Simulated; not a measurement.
# Strength of the Si–C bond: SiH2(CH3)(CN) → SiH2(CH3) + CN

Species: SiH2(CH3)(CN), singlet; SiH2(CH3), doublet; CN, doublet. 

Shapes, held fixed at every level: PBE0-D4/def2-TZVP. Programs: an electronic-structure code. The zero-point and thermal change to 298 K, harmonic and unscaled (PBE0-D4/def2-TZVP), is -11.4 kJ/mol.

```tsv
level	kind	ΔH(298 K) (kJ/mol)	core time (sum over the molecules)
HF/def2-TZVPP	Hartree–Fock	+428.7	–
SPW92/def2-TZVPP	LDA	+554.4	6.5 s
B3LYP-D4/def2-TZVPP	global hybrid	+516.6	16 s
PBE0-D4/def2-TZVPP	global hybrid	+518.5	13 s
r2SCAN0-D4/def2-TZVPP	global hybrid	+510.5	24 s
wB97M-V/def2-TZVPP	range-separated hybrid	+547.6	53 s
B2PLYP/def2-TZVPP	double hybrid	+517.7	21 s
```

B2PLYP/def2-TZVPP gives ΔH(298 K) = +517.7 kJ/mol; the levels span +428.7 to +554.4. The median of the levels is +517.7. Hartree–Fock misses the correlation of the pair that is broken and comes out low. No measured value is set beside it here. Spin contamination: CN (⟨S²⟩ up to 1.11). Open shells run unrestricted unless RO is named. Core time is wall time times threads, on shared x86 and Arm servers, and rough.

Run times: 24 timed runs behind this (inputs of 2 to 9 atoms) took 0.6 to 89 s of wall time each (median 3.9 s), on 2 threads of AMD EPYC 7R13 (where recorded), plus one NVIDIA H100 GPU for one of the runs. Some hosts and some GPUs were shared, and the program was a development build.
